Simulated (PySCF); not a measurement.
## Spectroscopy problems

- σ from GIAO-PBE0/pcSseg-1
- geometry from GFN2-xTB
- program: PySCF 2.14.0 with density-fitted response routines
- rapidly exchanging positions averaged, one conformer, no solvent model, non-relativistic

Chemical shifts δ = σref − σ; ¹H (σ = 31.72 ppm) and ¹³C (σ = 186.93 ppm) against TMS, all at this level. Where no couplings were computed, multiplicities follow the n + 1 count of equivalent neighbours, and m marks all less simple cases (inequivalent or close neighbours, rings, F or P nearby). Shifts are as computed. Against solution values, carbons near 30 ppm lie about +3 ppm off and those near 130 ppm about +5 ppm. Of 1211 compounds with measured shifts, 218 miss one by over three times the rms of a fit or turn the order of signals round; such compounds aren't used in these exercises. OH and NH positions are gas-phase values without hydrogen bonding to other molecules.

Question: C₃H₉N₃Si₂. ¹H NMR (400 MHz, computed): δ 9.17 (d, 1H), 8.64 (d, 1H), 4.06 (m, 1H), 4.04 (m, 1H), 0.96 (br s, 2H), 0.44 (s, 3H). ¹³C{¹H} NMR (computed): δ 173.7, 125.1, 1.0. Give a structure.

Answer: `C=N[Si@@](C)(N)[SiH2]C#N`. Rings plus π bonds: 3 (no ring in the answer). 3 carbon signals for 3 carbons: no two carbons are equivalent. Carbon types of the structure: 1 × C, 1 × CH2, 1 × CH3, leaving 4 H on heteroatoms. δC 173.7: C=N carbon. δC 125.1: nitrile carbon; typical of a nitrile. δH 9.17, 8.64: hydrogen on a C=N carbon. δH 0.44: hydrogen on a methyl carbon bonded to Si; an electropositive neighbour shields it, as in TMS itself.

This is the structure that produced the data.

Question: C₈H₁₂O. ¹H NMR (500 MHz, computed): δ 5.42 (br s, 1H), 5.04 (br s, 1H), 3.87 (s, 3H), 2.58 (m, 2H), 2.53 (m, 2H), 1.95 (s, 3H). ¹³C{¹H} NMR (computed): δ 154.6, 151.0, 119.5, 110.9, 55.1, 27.4, 25.1, 14.6. What is it?

Answer: `C=C1CC/C1=C(\C)OC`. The formula gives 3 degrees of unsaturation (1 ring in the answer). 8 carbon signals for 8 carbons: no two carbons are equivalent. Carbon types of the structure: 3 × C, 3 × CH2, 2 × CH3, which accounts for all hydrogens. δC 154.6: alkene carbon bearing oxygen; an sp2 carbon further deshielded by the attached heteroatom. δC 151.0: fully substituted alkene carbon; an sp2 carbon of a C=C bond. δC 119.5: β carbon of an enol-ether or enamine type C=C. δC 110.9: terminal =CH2 carbon; the olefinic region.

The data come from this structure; uniqueness wasn't tested.

Cost: of two timed runs behind this (PBE0/pcSseg-1 NMR shielding; inputs of 17 to 21 atoms), the shorter needed 40 s of wall time and the longer 57 s, on one thread of Arm Neoverse N1 (where recorded). Some hosts were shared with other jobs, which can slow a run.
